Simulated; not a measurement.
A set of 12 reactions (redistribution), with CCSD(T)/CBS values in kJ/mol:

| reaction | ΔE |
| --- | --- |
| `C[C@H]1[SiH2][Si@@H]1F` + `[F][GeH]([F])[GeH3]` → `CC1[SiH2][SiH2]1` + `[F][Ge]([F])([F])[GeH3]` | 40.7 |
| `C[S][Zn][NH2]` + `BCBr` → `C[S][ZnH]` + `NBCBr` | -120.5 |
| `[CH3][AlH][B](C)F` + `C=CC[SiH2]F` → `C=CCB(C)F` + `[CH3][AlH][SiH2]F` | -38.8 |
| `Cl[SiH2]O[SiH2]Cl` + `CB1CN1` → `Cl[SiH2]B1CN1` + `CO[SiH2]Cl` | 225.6 |
| `[SiH3]C1CB1Cl` + `[CH3][GeH]([CH3])[Cl]` → `[CH3][GeH]([CH3])[SiH3]` + `ClB1CC1Cl` | 161.4 |
| `O[SiH]([SiH3])Cl` + `C[NH][SnH2][O]C` → `CO[Si](O)([SiH3])Cl` + `C[NH][SnH3]` | -85.8 |
| PH₃ + `BN1C[SiH2]1` → `PN1C[SiH2]1` + BH₃ | 154.4 |
| `C[SiH](O)[O][GeH2][OH]` + `[SiH3]O[SiH3]` → `C[SiH](O)O[SiH3]` + `[OH][GeH2][O][SiH3]` | 4.0 |
| `[CH3][AlH][B](C)F` + `N=C(O)[NH][AlH2]` → `CB(F)[NH][AlH2]` + `[CH3][AlH][C](=N)O` | -179.7 |
| `Cl[SiH2]O[SiH2]Cl` + `CO[SiH](O)Cl` → `O[SiH2]O[SiH2]Cl` + `CO[SiH](Cl)Cl` | 2.8 |
| `Cl[SiH2]Cl` + `[OH][GaH][Si](F)(F)F` → `F[Si](F)(F)[SiH](Cl)Cl` + `[OH][GaH2]` | 26.9 |
| `CSB(F)Cl` + `O[SiH2]C(O)[SiH3]` → `O[SiH2]B(F)Cl` + `CSC(O)[SiH3]` | 126.4 |

Gas-phase electronic energies from the program, PBE0-D4/def2-TZVP geometries. CBS: MP2 limit from def2 TZ/QZ plus the TZ coupled-cluster correction, frozen cores. This one scheme is used for every species. Functionals use def2-TZVPP. B3LYP here is the variant with VWN-RPA as its local correlation; programs differ in this. def2 core potentials past Kr. For Br, Ga, Ge, Sn outer-core shells are correlated without core-valence functions, which leaves a few kJ/mol of doubt a bond. Scalar relativity is left out up to krypton. One conformer a species, not always the lowest. Close contacts that the SMILES don't draw, and that count in the energies: Br···B 2.32 Å in `BCBr`; Al···F 2.01 Å in `CB(F)[NH][AlH2]`.

Q: Give the mean, mean absolute and largest difference (level minus CCSD(T)/CBS, kJ/mol) for: PBE-D4, r2SCAN-D4, PBE0-D4, ωB97X-V, B2PLYP, PBE, B3LYP, HF/def2-TZVPP, MP2/def2-TZVPP, CCSD/def2-TZVPP, MP2/def2-QZVPP, SCS-MP2/def2-QZVPP, HF/CBS(def2), MP2/CBS(def2). (Estimate.)

A: the program gave:
```
             level  mean  mean absolute  largest
            PBE-D4  -3.0            8.6    -21.4
         r2SCAN-D4  -1.0            4.6      9.4
           PBE0-D4  -2.2            6.7     19.5
           ωB97X-V  -1.7            4.1     12.9
            B2PLYP   0.1            2.6     -7.5
               PBE  -2.2            8.6    -23.4
             B3LYP  -0.5            5.3     14.4
     HF/def2-TZVPP   0.8            9.8     23.6
    MP2/def2-TZVPP   1.1            3.9      9.0
   CCSD/def2-TZVPP  -0.5            3.0     -8.0
    MP2/def2-QZVPP   1.7            4.1     10.8
SCS-MP2/def2-QZVPP   1.0            2.9      8.5
      HF/CBS(def2)   1.0            9.7     21.5
     MP2/CBS(def2)   2.0            4.1     11.5
```

The largest T1 diagnostic in the set is 0.015, for `[OH][GaH2]` (customary mark 0.02).

CCSD(T)/CBS is a level of theory with its own doubt, and the functionals carry their triple-zeta basis error, so these figures describe this set and don't rank the functionals.

Wall times of runs on species here (4 to 14 atoms): PBE-D4/def2-TZVPP single point (46 runs), 0.65 to 8.5 s each on 2 to 4 threads, plus one NVIDIA H100 GPU for 6 of the runs; r2SCAN-D4/def2-TZVPP single point (46 runs), 0.9 to 11 s each on 2 to 4 threads, plus one NVIDIA H100 GPU for 6 of the runs; CCSD(T)/def2-QZVPP single point (3 runs), 4.3 to 10 s each on 2 threads, plus one NVIDIA H100 GPU for one of the runs; MP2/def2-QZVPP single point (41 runs), 2.4 to 59 s each on 2 to 4 threads, plus one NVIDIA H100 GPU for 9 of the runs; PBE0-D4/def2-TZVP relaxation (46 runs), 2 s to 3.7 min each on 2 to 4 threads, plus one NVIDIA H100 GPU for 9 of the runs; PBE0-D4/def2-TZVP vibrational analysis (31 runs), 3.5 s to 5.5 min each on 2 to 4 threads, plus one NVIDIA H100 GPU for 3 of the runs. They ran on various AMD EPYC, Arm Neoverse and Intel Xeon processors (where recorded). Some hosts and some GPUs were shared, so the times are rough. The program was a development build.
